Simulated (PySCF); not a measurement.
Choosing a molecule for a target property.

Each SMILES stands for a single optimised conformer of the isolated species, non-relativistic unless stated; the electronic structure was computed with PySCF and density fitting.

Dipoles, sizes and rotational constants follow the conformer. The torsions of the flexible species, by atom-mapped SMILES:
- `[H]/[N:2]=[CH:3]\[C@:4]12[CH2:5][C@H:6]1[CH2:7]2`: N2–C3–C4–C5 -179°
- `[CH2:1]=[N:2][C@:3]12[CH2:4][C@H:5]1[CH2:6]2`: C1–N2–C3–C4 -177°
- `[H]/[P:4]=[P:3]\[CH:2]=[CH2:1]`: C1–C2–P3–P4 180°
- `[CH2:1]=[CH:2][c:3]1[n:4][cH:5][cH:6][n:7][c:8]1[Cl:9]`: C1–C2–C3–N4 0°
- `[CH3:1]/[CH:2]=[CH:3]\[CH2:4][C:5]#[N:6]`: C2–C3–C4–C5 107°
- `[CH3:1]/[CH:2]=[CH:3]/[CH2:4][C:5]#[N:6]`: C2–C3–C4–C5 118°

The conformers of `CC1=C(F)CCC1` aren't listed.

(1) Wanted: static isotropic polarisability above 90 au (B3LYP/def2-SVPD) and HOMO–LUMO gap below 6.5 eV (B3LYP/def2-SVPD), at GFN2-xTB geometries. Which candidate meets both?
A. `C=N[C@]12C[C@H]1C2`
B. `CC1=C(F)CCC1`
C. `C=Cc1nccnc1Cl`
D. `[H]/P=P\C=C`
E. `[H]/N=C\[C@]12C[C@H]1C2`

(2) Wanted: lowest triplet excitation (Tamm–Dancoff) below 2.5 eV (TDA B3LYP/def2-SVPD) and lowest singlet excitation below 4.3 eV (TDDFT B3LYP/def2-SVPD), at GFN2-xTB geometries. Which candidate meets both?
A. `CC1=C(F)CCC1`
B. `C=Cc1nccnc1Cl`
C. `C=N[C@]12C[C@H]1C2`
D. `[H]/N=C\[C@]12C[C@H]1C2`
E. `[H]/P=P\C=C`

(3) Wanted: electronic spatial extent ⟨r²⟩ about the centre of nuclear charge between 540 bohr² and 640 bohr² (B3LYP/def2-SVPD) and smallest rotational constant above 2.3 GHz (GFN2-xTB), at GFN2-xTB geometries. Which candidate meets both?
A. `[H]/P=P\C=C`
B. `C=N[C@]12C[C@H]1C2`
C. `C/C=C/CC#N`
D. `C=Cc1nccnc1Cl`
E. `[H]/N=C\[C@]12C[C@H]1C2`
F. `C/C=C\CC#N`

Results:

(1) C. Computed values:
```
                species  static isotropic polarisability  HOMO–LUMO gap
[H]/N=C\[C@]12C[C@H]1C2                          64.8 au        6.31 eV
     C=N[C@]12C[C@H]1C2                          67.6 au        5.68 eV
           CC1=C(F)CCC1                          70.1 au        6.78 eV
            [H]/P=P\C=C                          82.7 au        3.99 eV
          C=Cc1nccnc1Cl                         102.4 au        4.71 eV
```

(2) E. Computed values:
```csv
species,lowest triplet excitation (Tamm–Dancoff),lowest singlet excitation
[H]/P=P\C=C,2.01 eV,3.51 eV
C=Cc1nccnc1Cl,3.00 eV,3.89 eV
C=N[C@]12C[C@H]1C2,3.72 eV,4.62 eV
[H]/N=C\[C@]12C[C@H]1C2,4.22 eV,5.02 eV
CC1=C(F)CCC1,4.48 eV,5.85 eV
```

(3) E. Computed values:
```csv
species,electronic spatial extent ⟨r²⟩ about the centre of nuclear charge,smallest rotational constant
C=N[C@]12C[C@H]1C2,531 bohr²,2.577 GHz
[H]/N=C\[C@]12C[C@H]1C2,544 bohr²,2.453 GHz
[H]/P=P\C=C,572 bohr²,2.048 GHz
C/C=C\CC#N,712 bohr²,1.768 GHz
C/C=C/CC#N,812 bohr²,1.459 GHz
C=Cc1nccnc1Cl,1321 bohr²,0.819 GHz
```

Time and hardware: 7 timed runs behind this (TDDFT B3LYP/def2-SVPD; inputs of 8 to 16 atoms) took 7.8 to 46 s of wall time each (median 21 s), on one thread of Intel Xeon Platinum 8488C (where recorded). Some hosts were shared with other jobs, which can slow a run.
